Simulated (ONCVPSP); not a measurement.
## Before and after: ONCV potential for Ra

ONCVPSP 4.0.1 input, shortened (lines: element, Z, core and valence counts, functional; n l f; lmax; l rc ep ncon nbas qcut; lloc lpopt rc5 dvloc0; l nproj debl; icmod fcfact rcfact), PBE, scalar-relativistic:

```
  Ra 88.00   13    3        4      upf
    1    0    2.00
    2    0    2.00
    2    1    6.00
    3    0    2.00
    3    1    6.00
    3    2   10.00
    4    0    2.00
    4    1    6.00
    4    2   10.00
    4    3   14.00
    5    0    2.00
    5    1    6.00
    5    2   10.00
    6    0    2.00
    6    1    6.00
    7    0    2.00
    2
    0    2.40    0.00    3    6    4.50
    1    3.00    0.00    3    8    3.80
    2    3.25    0.25    4    9    3.30
    4    4    1.90   -1.00
    0    2    0.30
    1    2    3.50
    2    2    0.50
    3    4.50    1.75
```

In the d channel the program set the typed energies aside and used 0.050, 0.550 Ha.

Change: local potential polynomial inside 1.90 bohr (lpopt 4, dvloc0 4 Ha).

Cutoffs: the cutoffs (Ha) at which the residual kinetic energy of the hardest occupied pseudo-wave falls to 1 and 0.1 mHa per electron; they do not see the model core or the augmentation charge, which bear on the density cutoff. Errors are all-electron minus pseudo energies relative to the spin-unpolarised reference configuration.

Q: What does the change do?

A: The potential gets neither clearly harder nor softer (7.5 Ha and 9.0 Ha → 7.5 Ha and 9.0 Ha); a bound ghost appears in p, which as a rule spoils a file; the number of tests with a reliable result goes from 4 to 3; of the 3 tests that both files solve, the error grows in 0 and shrinks in 1 by more than 15 % and 0.3 meV (median size 12.2 → 10.7 meV); the range in which the s phases agree widens (upper end 2.4 → 4.1). In the separable form a ghost depends on how the local part lies against the semilocal potential of the channel, so the choice of the local part can create or remove one.

```tsv
quantity	base	changed
cutoff, loose	7.5 Ha	7.5 Ha
cutoff, tight	9.0 Ha	9.0 Ha
bound ghosts	none	p
GHOST(+) flags under 300 eV	s at 74.1 eV	none
tests with a reliable result	4 of 4	3 of 4
error for 6s2 6p6 7s1, meV [ΔE 5.45 eV]	-12	-11
error for 6s2 6p6 7s0, meV [ΔE 15.59 eV]	-97	-82
error for 6s2 6p6 7s1.5, meV [ΔE 2.17 eV]	-2.1	-1.9
s: phases at 2.44 bohr within 0.05 rad from the reference energy up to (Ha; the scan ends near 5)	2.4	4.1
p: phases at 3.04 bohr within 0.05 rad from the reference energy up to (Ha; the scan ends near 5)	0.4	-0.5
d: phases at 3.31 bohr within 0.05 rad from the reference energy up to (Ha; the scan ends near 5)	n/a	n/a
rms error of d²Exc/dni dnj with the model core, mHa	4.00	4.02
```

 A true bound ghost makes a file unfit for plane-wave use even where its test errors are small: the radial tests pick states by their node count and pass the ghost by.

Of two timed runs behind this, the shorter took 3.9 s of wall time and the longer 4 s, on one thread (processor not recorded).
